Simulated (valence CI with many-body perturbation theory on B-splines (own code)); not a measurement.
Level structure of Bh⁹²⁺

Computed by valence CI with perturbative core correlation (CI+MBPT): five valence electrons over a frozen Dirac-Fock core [Ne], radial functions for each j: 9 s, 9 p, 8 d, 6 f, 3 g, 1 h, with the one-electron correlation potential Σ1, the two-electron term Σ2, the three-electron term Σ3, Breit, model QED; selected CI, second order for the rest (own B-spline code, finite nucleus).

The last digits are not significant, and no measured levels were compared; by estimate large intervals hold to a few tenths of a per cent, small ones and those within an open d or f shell to about a per cent. Among the levels kept, up to 620 cm⁻¹ of a level comes from second order outside the variational space, and about a tenth of that is noise between levels of different J, which matters for small intervals.

Levels 1 to 45 of 53, with energies above the lowest level, (3s^2 3p1/2^2 3p3/2) J=3/2. "Leading %" is the weight of the configuration and term that name the level; weights of strongly mixed levels are sums over their largest components and can fall short. In the jj column 3d3/2^4 stands for four electrons in 3d with j = 3/2. Lifetimes count E1, E2, E3, M1 and M2 decay at the calculated energies, and are blank where another channel may lead or the interval is too uncertain; long ones can be off by a factor of two.

```csv
No.,Configuration,Term,J,E (eV),Leading %,Lifetime,Second component,g,Leading jj
1,3s²3p³,²P°,3/2,0.0,50,,28 % 3s²3p³ ²D°,1.308,3s^2 3p1/2^2 3p3/2 (100 %)
2,3s²3p²3d,²D,3/2,372.4,44,32.6 ps,32 % 3s²3p²3d ⁴F,0.766,3s^2 3p1/2^2 3d3/2 (100 %)
3,3s²3p²3d,²D,5/2,837.3,37,426 fs,18 % 3s²3p²3d ⁴D,1.173,3s^2 3p1/2^2 3d5/2 (100 %)
4,3s²3p³,⁴S°,3/2,2280.9,55,9.94 ps,44 % 3s²3p³ ²D°,1.440,3s^2 3p1/2 3p3/2^2 (100 %)
5,3s²3p³,²D°,5/2,2296.7,100,15.1 ps,,1.166,3s^2 3p1/2 3p3/2^2 (100 %)
6,3s²3p³,²P°,1/2,2322.8,100,15.8 ps,,0.619,3s^2 3p1/2 3p3/2^2 (100 %)
7,3s3p⁴,⁴P,5/2,2604.1,62,99.5 fs,30 % 3s3p⁴ ²D,1.410,3s 3p1/2^2 3p3/2^2 (92 %)
8,3s²3p²3d,⁴F,3/2,2634.2,25,124 fs,20 % 3s²3p²3d ²P,1.064,3s^2 3p1/2 3p3/2 3d3/2 (64 %)
9,3s²3p²3d,⁴F,5/2,2645.0,47,10.3 ps,41 % 3s²3p²3d ²F,0.957,3s^2 3p1/2 3p3/2 3d3/2 (97 %)
10,3s²3p²3d,⁴D,1/2,2647.3,42,110 fs,25 % 3s3p⁴ ²S,0.959,3s^2 3p1/2 3p3/2 3d3/2 (61 %)
11,3s²3p²3d,⁴D,1/2,2655.6,38,248 fs,25 % 3s3p⁴ ²S,1.155,3s^2 3p1/2 3p3/2 3d3/2 (62 %)
12,3s²3p²3d,²D,3/2,2657.6,23,85.8 fs,22 % 3s²3p²3d ⁴D,0.948,3s^2 3p1/2 3p3/2 3d3/2 (74 %)
13,3s²3p²3d,²G,7/2,2662.2,58,69.5 ps,25 % 3s²3p²3d ²F,0.983,3s^2 3p1/2 3p3/2 3d3/2 (100 %)
14,3s²3p²3d,²D,5/2,2718.4,37,9.28 fs,24 % 3s²3p²3d ²F,1.122,3s^2 3p1/2 3p3/2 3d3/2 (95 %)
15,3s²3p²3d,²P,1/2,2743.8,31,6.14 fs,24 % 3s²3p²3d ⁴P,1.666,3s^2 3p1/2 3p3/2 3d3/2 (77 %)
16,3s²3p²3d,²D,3/2,2752.1,22,4.07 fs,21 % 3s3p⁴ ²P,1.180,3s^2 3p1/2 3p3/2 3d3/2 (61 %)
17,3s3p³3d,⁴D°,5/2,2971.3,28,2.25 ps,15 % 3s3p³3d ⁶D°,1.209,3s 3p1/2^2 3p3/2 3d3/2 (97 %)
18,3s3p³3d,⁴D°,3/2,2973.7,29,457 fs,17 % 3s3p³3d ⁶D°,1.174,3s 3p1/2^2 3p3/2 3d3/2 (96 %)
19,3s3p³3d,⁴P°,1/2,2979.5,47,2.21 ps,23 % 3s3p³3d ⁶D°,2.207,3s 3p1/2^2 3p3/2 3d3/2 (99 %)
20,3s3p³3d,²F°,7/2,2989.8,28,3.35 ps,21 % 3s3p³3d ⁴F°,1.182,3s 3p1/2^2 3p3/2 3d3/2 (99 %)
21,3s3p³3d,²D°,3/2,3012.4,19,85.0 fs,11 % 3s3p³3d ⁴D°,1.011,3s 3p1/2^2 3p3/2 3d3/2 (79 %)
22,3s²3p3d²,⁴G°,5/2,3013.3,32,178 fs,24 % 3s²3p3d² ²F°,0.787,3s^2 3p1/2 3d3/2^2 (65 %)
23,3s3p³3d,⁴D°,1/2,3033.5,35,33.0 fs,25 % 3s3p³3d ²P°,0.532,3s 3p1/2^2 3p3/2 3d3/2 (77 %)
24,3s3p³3d,²F°,5/2,3058.5,20,8.06 fs,16 % 3s²3p3d² ⁴G°,0.865,3s 3p1/2^2 3p3/2 3d3/2 (67 %)
25,3s²3p²3d,⁴D,7/2,3088.1,48,15.4 ps,36 % 3s²3p²3d ⁴F,1.287,3s^2 3p1/2 3p3/2 3d5/2 (100 %)
26,3s²3p²3d,²G,9/2,3106.1,66,144 ps,34 % 3s²3p²3d ⁴F,1.156,3s^2 3p1/2 3p3/2 3d5/2 (100 %)
27,3s²3p²3d,²P,3/2,3110.6,48,508 fs,22 % 3s²3p²3d ⁴P,1.297,3s^2 3p1/2 3p3/2 3d5/2 (100 %)
28,3s²3p²3d,²F,5/2,3116.2,41,589 fs,24 % 3s²3p²3d ²D,1.081,3s^2 3p1/2 3p3/2 3d5/2 (100 %)
29,3s²3p3d²,²P°,1/2,3121.3,39,6.38 fs,27 % 3s²3p3d² ⁴D°,0.619,3s^2 3p1/2 3d3/2^2 (77 %)
30,3s²3p3d²,²D°,3/2,3131.9,33,4.16 fs,24 % 3s²3p3d² ⁴F°,0.805,3s^2 3p1/2 3d3/2^2 (76 %)
31,3s²3p²3d,⁴P,5/2,3139.3,42,214 fs,38 % 3s²3p²3d ²D,1.282,3s^2 3p1/2 3p3/2 3d5/2 (99 %)
32,3s²3p²3d,²F,7/2,3146.3,70,251 fs,17 % 3s²3p²3d ⁴F,1.120,3s^2 3p1/2 3p3/2 3d5/2 (100 %)
33,3s²3p²3d,²D,3/2,3161.3,59,354 fs,23 % 3s²3p²3d ²P,0.922,3s^2 3p1/2 3p3/2 3d5/2 (100 %)
34,3s²3p²3d,²P,1/2,3164.5,54,282 fs,39 % 3s²3p²3d ²S,1.213,3s^2 3p1/2 3p3/2 3d5/2 (99 %)
35,3s3p²3d²,⁴F,3/2,3355.5,44,4.87 ps,22 % 3s3p²3d² ⁶G,0.501,3s 3p1/2^2 3d3/2^2 (100 %)
36,3s3p²3d²,⁴F,5/2,3372.6,21,3.23 ps,11 % 3s3p²3d² ²F,1.016,3s 3p1/2^2 3d3/2^2 (99 %)
37,3s3p²3d²,⁴P,1/2,3408.7,42,4.06 ps,18 % 3s3p²3d² ²P,2.055,3s 3p1/2^2 3d3/2^2 (99 %)
38,3s3p³3d,⁴F°,9/2,3410.3,52,9.13 ps,24 % 3s3p³3d ⁶D°,1.307,3s 3p1/2^2 3p3/2 3d5/2 (99 %)
39,3s3p³3d,²D°,5/2,3440.2,29,110 fs,21 % 3s3p³3d ⁴D°,1.335,3s 3p1/2^2 3p3/2 3d5/2 (96 %)
40,3s3p³3d,⁴D°,7/2,3451.0,33,263 fs,18 % 3s3p³3d ²F°,1.254,3s 3p1/2^2 3p3/2 3d5/2 (94 %)
41,3s3p³3d,²D°,3/2,3458.8,35,137 fs,15 % 3s3p³3d ⁴D°,1.095,3s 3p1/2^2 3p3/2 3d5/2 (92 %)
42,3s3p³3d,²F°,7/2,3469.8,24,39.4 fs,16 % 3s3p³3d ⁴D°,1.141,3s 3p1/2^2 3p3/2 3d5/2 (74 %)
43,3s²3p3d²,⁴F°,5/2,3483.0,26,274 fs,16 % 3s²3p3d² ⁴D°,1.074,3s^2 3p1/2 3d3/2 3d5/2 (76 %)
44,3s²3p3d²,⁴G°,7/2,3484.8,44,174 fs,14 % 3s²3p3d² ²G°,1.023,3s^2 3p1/2 3d3/2 3d5/2 (89 %)
45,3s3p³3d,²P°,1/2,3493.3,31,343 fs,18 % 3s3p³3d ⁴D°,0.955,3s 3p1/2^2 3p3/2 3d5/2 (78 %)
```

The ionisation energy to 3s²3p² ³P0 of the next ion comes out as 14503 eV (NIST: 14500 ± 400 eV (theoretical)). All 53 levels together are meant to be complete up to 3635.9 eV.

Timing: the run behind this took 2.8 min of wall time on one thread of Arm Neoverse V1. The host was shared with other jobs, which can slow a run.
